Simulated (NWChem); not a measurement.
System: BNH3Cl3; SMILES of its parts ClB(Cl)Cl.N

Here is an NWChem input.

```
start job
memory heap 200 mb stack 900 mb global 1100 mb
geometry units angstroms
  B      0.092695    -0.061174    -0.087931
  Cl     0.362744     1.726289    -0.316280
  Cl     0.558535    -0.676887     1.562547
  Cl    -1.533426    -0.645597    -0.665959
  N      1.176120    -0.775888    -1.114940
  H      1.088459    -1.791293    -1.046182
  H      2.123644    -0.495433    -0.855950
  H      0.981493    -0.478381    -2.072629
end
basis spherical
  * library def2-svp
end
dft
  xc xpbe96 cpbe96
  disp vdw 4
  iterations 150
end
driver
  maxiter 120
end
task dft optimize
task dft freq
```

Excerpt of the output:

```
             Northwest Computational Chemistry Package (NWChem) 7.3.0
             --------------------------------------------------------

 C3  symmetry detected

                             Geometry "geometry" -> ""
                             -------------------------

 Output coordinates in angstroms (scale by  1.889725989 to convert to a.u.)

  No.       Tag          Charge          X              Y              Z
 ---- ---------------- ---------- -------------- -------------- --------------
    1 B                    5.0000    -0.00000000     0.00000000     0.08418231
    2 Cl                  17.0000     0.26268107    -1.74514138    -0.36919668
    3 Cl                  17.0000     1.37999623     1.10005917    -0.36919668
    4 Cl                  17.0000    -1.64267730     0.64508221    -0.36919668
    5 N                    7.0000     0.00000000     0.00000000     1.73928753
    6 H                    1.0000    -0.14327279     0.95313429     2.07770207
    7 H                    1.0000     0.89707491    -0.35248927     2.07770207
    8 H                    1.0000    -0.75380212    -0.60064502     2.07770207

 Effective nuclear repulsion energy (a.u.)     345.5285907168

      Symmetry information
      --------------------

 Group name             C3
 Group number              5
 Group order               3
 No. of unique centers     4

                                Z-matrix (autoz)
                                --------

 Units are Angstrom for bonds and degrees for angles

      Type          Name      I     J     K     L     M      Value
      ----------- --------  ----- ----- ----- ----- ----- ----------
    1 Stretch                  1     2                       1.82211
    2 Stretch                  1     3                       1.82211
    3 Stretch                  1     4                       1.82211
    4 Stretch                  1     5                       1.65511
    5 Stretch                  5     6                       1.02153
    6 Stretch                  5     7                       1.02153
    7 Stretch                  5     8                       1.02153
    8 Bend                     1     5     6               109.34668
    9 Bend                     1     5     7               109.34668
   10 Bend                     1     5     8               109.34668
   11 Bend                     2     1     3               114.02479
   12 Bend                     2     1     4               114.02479
   13 Bend                     2     1     5               104.40778
   14 Bend                     3     1     4               114.02479
   15 Bend                     3     1     5               104.40778
   16 Bend                     4     1     5               104.40778
   17 Bend                     6     5     7               109.59548
   18 Bend                     6     5     8               109.59548
   19 Bend                     7     5     8               109.59548
   20 Torsion                  2     1     5     6         179.98858
   21 Torsion                  2     1     5     7          59.98858
   22 Torsion                  2     1     5     8         -60.01142
   23 Torsion                  3     1     5     6          59.98858
   24 Torsion                  3     1     5     7         -60.01142
   25 Torsion                  3     1     5     8         179.98858
   26 Torsion                  4     1     5     6         -60.01142
   27 Torsion                  4     1     5     7         179.98858
   28 Torsion                  4     1     5     8          59.98858

  pbe96 is a nonlocal functional; adding pw91lda local functional.

                           NWChem Geometry Optimization
                           ----------------------------

[...]

      ----------------------
      Optimization converged
      ----------------------

  Step       Energy      Delta E   Gmax     Grms     Xrms     Xmax
  ---- ---------------- -------- -------- -------- -------- --------
@    4   -1461.00931843 -2.8D-07  0.00005  0.00002  0.00028  0.00062
                                     ok       ok       ok       ok

                                Z-matrix (autoz)
                                --------

 Units are Angstrom for bonds and degrees for angles

      Type          Name      I     J     K     L     M      Value     Gradient
      ----------- --------  ----- ----- ----- ----- ----- ---------- ----------
    1 Stretch                  1     2                       1.83921   -0.00000
    2 Stretch                  1     3                       1.83921   -0.00000
    3 Stretch                  1     4                       1.83921   -0.00000
    4 Stretch                  1     5                       1.63600   -0.00002
    5 Stretch                  5     6                       1.03233   -0.00005
    6 Stretch                  5     7                       1.03233   -0.00005
    7 Stretch                  5     8                       1.03233   -0.00005
    8 Bend                     1     5     6               110.06743    0.00000
    9 Bend                     1     5     7               110.06743    0.00000
   10 Bend                     1     5     8               110.06743    0.00000
   11 Bend                     2     1     3               113.93443   -0.00000
   12 Bend                     2     1     4               113.93443   -0.00000
   13 Bend                     2     1     5               104.52156    0.00000
   14 Bend                     3     1     4               113.93443   -0.00000
   15 Bend                     3     1     5               104.52156    0.00000
   16 Bend                     4     1     5               104.52156    0.00000
   17 Bend                     6     5     7               108.86849   -0.00000
   18 Bend                     6     5     8               108.86849   -0.00000
   19 Bend                     7     5     8               108.86849   -0.00000
   20 Torsion                  2     1     5     6         179.99700   -0.00000
   21 Torsion                  2     1     5     7          59.99700   -0.00000
   22 Torsion                  2     1     5     8         -60.00300   -0.00000
   23 Torsion                  3     1     5     6          59.99700   -0.00000
   24 Torsion                  3     1     5     7         -60.00300   -0.00000
   25 Torsion                  3     1     5     8         179.99700   -0.00000
   26 Torsion                  4     1     5     6         -60.00300   -0.00000
   27 Torsion                  4     1     5     7         179.99700   -0.00000
   28 Torsion                  4     1     5     8          59.99700   -0.00000

[...]

 Rotational Constants
 --------------------
 A=   0.071245 cm-1  (  0.102503 K)
 B=   0.071245 cm-1  (  0.102503 K)
 C=   0.050262 cm-1  (  0.072314 K)

 Temperature                      =   298.15K
 frequency scaling parameter      =   1.0000

 Zero-Point correction to Energy  =   29.253 kcal/mol  (  0.046618 au)
 Thermal correction to Energy     =   33.419 kcal/mol  (  0.053257 au)
 Thermal correction to Enthalpy   =   34.012 kcal/mol  (  0.054201 au)

 Total Entropy                    =   80.147 cal/mol-K
   - Translational                =   40.549 cal/mol-K (mol. weight = 132.9424)
   - Rotational                   =   26.043 cal/mol-K (symmetry #  =        3)
   - Vibrational                  =   13.555 cal/mol-K

 Cv (constant volume heat capacity) =   21.657 cal/mol-K
   - Translational                  =    2.979 cal/mol-K
   - Rotational                     =    2.979 cal/mol-K
   - Vibrational                    =   15.698 cal/mol-K

[normal modes left out]

 ----------------------------------------------------------------------------
 Normal Eigenvalue ||           Projected Infra Red Intensities
  Mode   [cm**-1]  || [atomic units] [(debye/angs)**2] [(KM/mol)] [arbitrary]
 ------ ---------- || -------------- ----------------- ---------- -----------
    1       -0.000 ||    0.005681           0.131         5.538       1.320
    2       -0.000 ||    0.000109           0.003         0.106       0.025
    3       -0.000 ||    0.000093           0.002         0.090       0.022
    4        0.000 ||    0.004236           0.098         4.129       0.984
    5        0.000 ||    0.000001           0.000         0.001       0.000
    6        0.000 ||    0.004444           0.103         4.332       1.033
    7      143.682 ||    0.000000           0.000         0.000       0.000
    8      197.438 ||    0.004862           0.112         4.740       1.130
    9      197.447 ||    0.004861           0.112         4.739       1.130
   10      276.281 ||    0.004521           0.104         4.408       1.051
   11      276.286 ||    0.004522           0.104         4.408       1.051
   12      300.486 ||    0.008830           0.204         8.608       2.052
   13      463.509 ||    0.012860           0.297        12.536       2.988
   14      677.817 ||    0.078007           1.800        76.045      18.127
   15      677.823 ||    0.078006           1.800        76.044      18.127
   16      744.545 ||    0.083697           1.931        81.592      19.450
   17      942.697 ||    0.208285           4.805       203.046      48.402
   18      942.698 ||    0.208284           4.805       203.046      48.402
   19     1278.342 ||    0.172518           3.980       168.179      40.090
   20     1537.648 ||    0.024049           0.555        23.444       5.589
   21     1537.649 ||    0.024049           0.555        23.444       5.589
   22     3340.961 ||    0.010117           0.233         9.863       2.351
   23     3468.735 ||    0.045374           1.047        44.233      10.544
   24     3468.736 ||    0.045373           1.047        44.232      10.544
 ----------------------------------------------------------------------------
```

Level: PBE-D3(BJ)/def2-SVP.
